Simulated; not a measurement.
Program: an electronic-structure code. Geometries: PBE0-D4/def2-TZVP. ΔE: electronic, gas phase. CCSD(T)/CBS is the MP2 limit (def2-TZVPP, def2-QZVPP) plus CCSD(T) − MP2 in def2-TZVPP, frozen cores. This one scheme is used for every species. Functionals use def2-TZVPP. B3LYP here is the variant with VWN-RPA as its local correlation; programs differ in this. HSE06 is defined as in plane-wave codes. def2 core potentials past Kr. For Sn outer-core shells are correlated without core-valence functions, which leaves a few kJ/mol of doubt a bond. Each species was taken in one conformer, which may not be the lowest.

Reaction (ligand exchange at the Sn–N bond): `C[O][Sn]([NH2])([F])[F]` + H–F → `C[O][Sn]([F])([F])[F]` + NH₃

| level | ΔE (kJ/mol) | difference from CCSD(T)/CBS |
| --- | --- | --- |
| LDA (SPW92) | -21.8 | 4.0 |
| PBE0-D4 | -27.2 | -1.4 |
| B3LYP-D4 | -32.4 | -6.6 |
| r2SCAN0-D4 | -30.3 | -4.5 |
| HSE06-D4 | -27.1 | -1.3 |
| BHLYP-D4 | -30.7 | -4.9 |
| r2SCAN0 | -31.4 | -5.6 |
| HSE06 | -29.8 | -4.0 |
| BHLYP | -35.3 | -9.5 |
| HF/def2-SVP | -34.5 | -8.7 |
| CCSD(T)/def2-SVP | -33.3 | -7.5 |
| HF/def2-TZVPP | -39.5 | -13.7 |
| MP2/def2-TZVPP | -20.0 | 5.8 |
| MP2/def2-QZVPP | -22.6 | 3.2 |
| SCS-MP2/def2-QZVPP | -28.6 | -2.8 |
| MP2/CBS(def2) | -22.1 | 3.7 |
| CCSD(T)/CBS | -25.8 | 0 |

**Question.** What do rigid-rotor, harmonic-oscillator terms from PBE0-D4/def2-TZVP frequencies (298.15 K, 1 bar) make of the CCSD(T)/CBS value? (Estimate.)

**Answer.** The calculation gave: ΔZPE = +4.6 kJ/mol, ΔH = -22.6 kJ/mol, ΔS = 4 J/(mol·K), ΔG = -23.7 kJ/mol. Modes under 50 cm⁻¹ make the entropy rough.

Largest T1 diagnostic among the species: 0.015.

From PBE to PBE0 (25 % exact exchange), in def2-TZVPP and without D4, ΔE moves by +5.0 kJ/mol. In def2-TZVPP, CCSD(T) changes the Hartree–Fock value by +15.8 kJ/mol (the triples alone add +0.9 kJ/mol) and MP2 changes it by +19.6 kJ/mol. Leaving LDA and LC-ωPBE aside and taking each functional with its dispersion term where it has one, the values, not all of them listed here, spread over 20.5 kJ/mol, from B97M-V to PBE-QIDH. LDA lies +13.3 kJ/mol from PBE without D4.

CCSD(T)/CBS has its own doubt, a few kJ/mol and more with outer-core shells, so smaller differences from it don't rank the levels.

Wall-clock times of runs on species here (2 to 11 atoms): PBE0-D4/def2-TZVPP single point (4 runs), 0.15 to 5.5 s each on 2 to 4 threads; LC-wPBE/def2-TZVPP single point (2 runs), 0.75 to 4.6 s each on 2 threads; CCSD(T)/def2-SVP single point (4 runs), 0.15 to 32 s each on 2 to 4 threads; PBE0-D4/def2-TZVP vibrational analysis (4 runs), 1.2 s to 2.4 min each on 2 to 4 threads, plus one NVIDIA H100 GPU for one of the runs. The processor was AMD EPYC 7R13 (where recorded). Some hosts and some GPUs were shared with other jobs. The program was a development build.
